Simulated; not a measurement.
Reactions of GeH2S, SMILES `[SH][GeH]`.

Program: an electronic-structure code. Geometries: PBE0-D4/def2-TZVP. ΔE: electronic, gas phase. CCSD(T)/CBS adds triple-zeta CCSD(T) − MP2 to the extrapolated MP2 energy (def2 sets, frozen cores). This one scheme is used for every species. DFT in def2-TZVPP. Elements past krypton have def2 core potentials. For Br, Cd, Ge, In, Mg outer-core shells are correlated without core-valence functions, which leaves a few kJ/mol of doubt a bond. Scalar relativity is left out up to krypton. One conformer a species, not always the lowest.

```tsv
reaction	CCSD(T)/CBS(def2) (kJ/mol)
`[SH][GeH]` + `[CH3][Mg][OH]` → `[OH][Ge][SH]` + `[CH3][MgH]`	39
`[SH][GeH]` + `N[Si]N([SiH3])[SiH3]` → `[SiH3][N]([SiH3])[GeH]` + `N[Si]S`	?
`[SH][GeH]` + `C[CH2][Cd][OH]` → `C[CH2][GeH]` + `[OH][Cd][SH]`	13
`[SH][GeH]` + `[OH][Cd][F]` → `[OH][GeH]` + `[F][Cd][SH]`	-66
`[SH][GeH]` + `SB(S)S` → `[SH][Ge][SH]` + `SBS`	-55
`[SH][GeH]` + silanol → `[SiH3][O][GeH]` + H₂S	18
`[SH][GeH]` + `[NH2][In]([Br])[Br]` → `[SH][Ge][Br]` + `[NH2][InH][Br]`	?
```

**Question.** Fill in the missing values. (Best estimate.)

**Answer.** The calculation gave: `[SH][GeH]` + `N[Si]N([SiH3])[SiH3]` → `[SiH3][N]([SiH3])[GeH]` + `N[Si]S`: +17.9 kJ/mol; `[SH][GeH]` + `[NH2][In]([Br])[Br]` → `[SH][Ge][Br]` + `[NH2][InH][Br]`: -7.4 kJ/mol.

Largest T1 diagnostic: 0.017, for `[OH][Cd][F]`.

Wall times of runs on species here (3 to 13 atoms): PBE0-D4/def2-TZVPP single point (22 runs), 0.25 to 10 s each; PBE0-D4/def2-TZVP vibrational analysis (21 runs), 2.9 s to 7.3 min each. They ran on 2 to 4 threads of various AMD EPYC, Arm Neoverse and Intel Xeon processors (where recorded). Some hosts were shared with other jobs. The program was a development build.
